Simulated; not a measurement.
Basis-set extrapolation for `OC[Si]1(Cl)CS1` (PBE0-D4/def2-TZVP geometry, frozen core, the Gaussian-basis code of the program). Multiplicity 1, RHF reference.

```json
{"": "HF", "def2-TZVPP": "-1299.619881", "def2-QZVPP": "-1299.659502"}
{"": "MP2 correlation", "def2-TZVPP": "-1.056316", "def2-QZVPP": "-1.142479"}
{"": "CCSD(T) correlation", "def2-TZVPP": "-1.158263", "def2-QZVPP": "not run"}
```

Energies in hartree. Use E(X) = E(∞) + A·exp(−7.88·√X) for Hartree–Fock and E(X) = E(∞) + B·X^(−2.97) for correlation, with X = 3 and 4, and add CCSD(T) minus MP2 of the smaller set to the MP2 limit.

Task: What is the CCSD(T) energy at the basis-set limit?

Result: HF limit: -1299.659502 + (-0.039621) × 0.13774 = -1299.66496. MP2 limit: -1.142479 + (-0.086163) × 0.74074 = -1.20630. Higher-order term: -1.158263 − (-1.056316) = -0.10195. Total: -1300.97321 hartree, 122.4 kcal/mol below CCSD(T)/def2-TZVPP.

Wall-clock times of runs on this molecule (11 atoms): PBE0-D4/def2-TZVPP single point, 31 s; CCSD(T)/def2-TZVPP single point, 9.1 min. They ran on 4 threads of Intel Xeon at 2.5 GHz. The hosts were shared with other jobs. The program was a development build.
